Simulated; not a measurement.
A set of 12 reactions (isomerisation), with CCSD(T)/CBS values in kJ/mol:

```json
{"reaction": "`ClC[SiH2][GeH3]` → `C[SiH](Cl)[GeH3]`", "ΔE": "-174.9"}
{"reaction": "`O=C=C[SiH3]` → `C=C1O[SiH2]1`", "ΔE": "57.0"}
{"reaction": "`[CH3][Al]([F])[CH2]F` → `C[CH2][Al]([F])[F]`", "ΔE": "-249.6"}
{"reaction": "`C=C=C[SiH3]` → `C[SiH]1C=C1`", "ΔE": "-18.1"}
{"reaction": "`C[N](C)[AlH2]` → `CC[NH][AlH2]`", "ΔE": "-37.4"}
{"reaction": "`[SiH3]C1=NC1` → `C1=NC[SiH2]1`", "ΔE": "-62.2"}
{"reaction": "`CC(C)C(C)S` → `CCCCCS`", "ΔE": "9.6"}
{"reaction": "`Cl/C=C/CCl` → `C/C(Cl)=C\\Cl`", "ΔE": "-11.2"}
{"reaction": "`CN1C=NC1` → `CNC1C=N1`", "ΔE": "50.4"}
{"reaction": "`N[SiH2][SiH2]CO` → `C[Si](N)(O)[SiH3]`", "ΔE": "-235.8"}
{"reaction": "`C[C@H]1[SiH2][C@@H]1Cl` → `CC(C)[Si]Cl`", "ΔE": "-146.6"}
{"reaction": "`C[C@H]1[SiH2][C@@H]1Cl` → `[SiH3]/C=C\\CCl`", "ΔE": "-44.5"}
```

Isolated molecules relaxed with PBE0-D4/def2-TZVP; ΔE leaves out vibrations. CCSD(T)/CBS is the MP2 limit (def2-TZVPP, def2-QZVPP) plus CCSD(T) − MP2 in def2-TZVPP, frozen cores. This one scheme is used for every species. Double bonds are as drawn, so ΔE can hold a change between cis and trans. Functionals use def2-TZVPP. B3LYP here is the variant with VWN-RPA as its local correlation; programs differ in this. For Ge outer-core shells are correlated without core-valence functions, which leaves a few kJ/mol of doubt a bond. Scalar relativity is left out up to krypton. Each species was taken in one conformer, which may not be the lowest.

Give the mean, mean absolute and largest difference (level minus CCSD(T)/CBS, kJ/mol) for: r2SCAN-D4, PBE0-D4, ωB97X-V, ωB97M-V, B2PLYP, r2SCAN, PBE0, B3LYP, MP2/def2-TZVPP, CCSD/def2-TZVPP, CCSD(T)/def2-TZVPP, MP2/def2-QZVPP, SCS-MP2/def2-QZVPP, HF/CBS(def2). (An estimate is asked.)

The calculation gave: 
```tsv
level	mean	mean absolute	largest
r2SCAN-D4	4.2	6.0	15.9
PBE0-D4	4.5	6.7	15.6
ωB97X-V	4.7	6.0	13.5
ωB97M-V	1.6	3.6	12.2
B2PLYP	2.8	4.7	14.1
r2SCAN	4.3	6.1	16.5
PBE0	4.8	7.0	15.1
B3LYP	4.6	8.1	21.2
MP2/def2-TZVPP	0.4	6.0	-9.7
CCSD/def2-TZVPP	1.2	3.2	8.9
CCSD(T)/def2-TZVPP	1.8	2.5	7.5
MP2/def2-QZVPP	-0.7	6.3	-11.6
SCS-MP2/def2-QZVPP	0.8	3.0	8.2
HF/CBS(def2)	2.1	12.7	37.0
```

The largest T1 diagnostic in the set is 0.016, for `C=C1O[SiH2]1` (customary mark 0.02).

CCSD(T)/CBS is a level of theory with its own doubt, and the functionals carry their triple-zeta basis error, so these figures describe this set and don't rank the functionals.

Wall-clock times of runs on species here (8 to 18 atoms): PBE0-D4/def2-TZVPP single point (23 runs), 1.7 to 11 s each on 2 to 4 threads, plus one NVIDIA H100 GPU for 3 of the runs; B97M-V/def2-TZVPP single point (15 runs), 4.2 to 16 s each on 2 to 4 threads, plus one NVIDIA H100 GPU for 2 of the runs; MP2/def2-QZVPP single point (22 runs), 5.5 to 74 s each on 2 to 4 threads, plus one NVIDIA H100 GPU for 3 of the runs; PBE0-D4/def2-TZVP vibrational analysis (13 runs), 68 s to 11 min each on 2 to 4 threads. They ran on various AMD EPYC, Arm Neoverse and Intel Xeon processors (where recorded). Some hosts and some GPUs were shared, so the times are rough. The program was a development build.
